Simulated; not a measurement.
The structure below was handed to an optimiser as a first guess. Si(Me)2(NMe2)2, start shape: square planar, trans C/N, C/N.

```xyz
27

C      0.4890    -1.9530    -0.5575
N     -0.5536    -1.1264    -0.0109
C     -1.4392    -1.8689     0.8509
Si    -0.5536     0.6009    -0.0109
C     -2.4632     0.6009    -0.0109
C     -0.5536     2.5041    -0.0109
N      1.1834     0.6009    -0.0109
C      1.9227    -0.3094     0.8300
C      1.9862     1.1100    -1.0949
H      1.1098    -2.3963     0.2328
H      0.0525    -2.7749    -1.1368
H      1.1251    -1.3670    -1.2120
H     -1.8992    -2.6950     0.2980
H     -0.9014    -2.2918     1.7086
H     -2.2223    -1.2159     1.2224
H     -2.8760     1.5763     0.2236
H     -2.8649    -0.1128     0.7020
H     -2.8352     0.3178    -0.9913
H     -0.4798     2.9139     0.9907
H      0.2744     2.8987    -0.5903
H     -1.4685     2.8829    -0.4548
H      2.2926    -1.1741     0.2663
H      2.7846     0.2018     1.2698
H      1.2828    -0.6667     1.6309
H      2.3198     0.3078    -1.7653
H      1.4121     1.8276    -1.6727
H      2.8755     1.6086    -0.6959
```
Charge 0, spin multiplicity 1.

The numbers are results of B3LYP (VWN5)/def2-SVP, restricted as run, not measurements.

After 32 energy evaluations the energy has fallen by 426.2 kJ/mol and the intended bonds are there, in a shape that is tetrahedral. The end point (C2): minimum.

Final distances Si4–N2 1.754 Å, Si4–C5 1.891 Å, Si4–C6 1.891 Å, Si4–N7 1.754 Å; angles at Si4 107, 108, 108, 108, 113, 113°.

Bonds are judged by distance (1.2 times the sum of covalent radii, 1.32 for bridging hydrogen, 1.5 where pieces are held stiffly; atoms across a flat four-ring of two O, N, S or halogen bridges, and doubly bridged s-block atoms, are not joined).
